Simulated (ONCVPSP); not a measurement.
Cutoff test, magnesium, ONCV

Mg, optimised norm-conserving Vanderbilt (ONCV), made with ONCVPSP 4.0.1 (PBE, scalar-relativistic). Core [He], reference 2s2 2p6 3s2. Waves: 2s+3s: rc 1.00 bohr, ncon 3, nbas 7, qcut 15.9 1/bohr, 2 projectors; 2p: rc 0.75 bohr, ncon 4, nbas 8, qcut 16.3 1/bohr, 3 projectors, debl 1.3 Ha. Local part: polynomial inside 0.65 bohr (lpopt 5, dvloc0 0 Ha). Core correction: none.

In the p channel the program set the typed energies aside and used -1.713, 0.250, 1.550 Ha.

Problem. For each optimised wave give the share of its norm inside rc, the residual kinetic energy above qcut (Ha) and the cutoffs (Ha) for errors of 10, 1, 0.1 and 0.01 mHa per electron.

Solution.

| wave | norm inside rc | residual KE | 10 mHa | 1 mHa | 0.1 mHa | 0.01 mHa |
| --- | --- | --- | --- | --- | --- | --- |
| 2s | 0.851 | 2.9e-09 | 44.4 | 65.0 | 81.2 | 94.5 |
| 3s | 0.023 | 2.5e-10 | 9.7 | 41.4 | 63.1 | 80.0 |
| 2p | 0.644 | 4.7e-05 | 89.6 | 109.9 | 126.3 | 319.1 |
| p projector 2 | 0.043 | 7.5e-06 | 66.3 | 93.3 | 114.3 | 131.0 |
| p projector 3 | 0.039 | 1.4e-05 | 70.2 | 97.4 | 118.3 | 135.2 |

The occupied waves need 110 Ha and 126 Ha for 1 and 0.1 mHa.

Run time: the ONCVPSP run behind this needed 3.9 s on one thread (processor not recorded).
